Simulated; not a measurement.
Someone proposes this structure and relaxes it. AlO2, start arrangement: zigzag chain, atoms in the order O-Al-O.

```xyz
3

O     -0.3211     0.0000    -1.6762
Al     0.6422     0.0000     0.0000
O     -0.3211     0.0000     1.6762
```
Charge 0, spin multiplicity 2.

Task: Does this structure survive relaxation with PBE/def2-TZVP, unrestricted, and what comes out?

Result: After 7 energy evaluations the energy has fallen by 44.8 kcal/mol and the network of the start is kept, and the end is a linear chain O–Al–O. The end point (D∞h): minimum.

Final geometry:
```xyz
3

O      0.0000     0.0000    -1.6675
Al     0.0000     0.0000     0.0000
O      0.0000     0.0000     1.6675
```

At the end point <S²> = 0.76. This linear structure has bending modes that are not degenerate, as happens for one component of a Π or Δ state; one real determinant describes such a state only in part. The multiplicity was held at 2; other spin states were not compared, and one may lie lower. Bonds are judged by distance (1.2 times the sum of covalent radii, 1.32 for bridging hydrogen, 1.5 where pieces are held stiffly; atoms across a flat four-ring of two O, N, S or halogen bridges, and doubly bridged s-block atoms, are not joined).
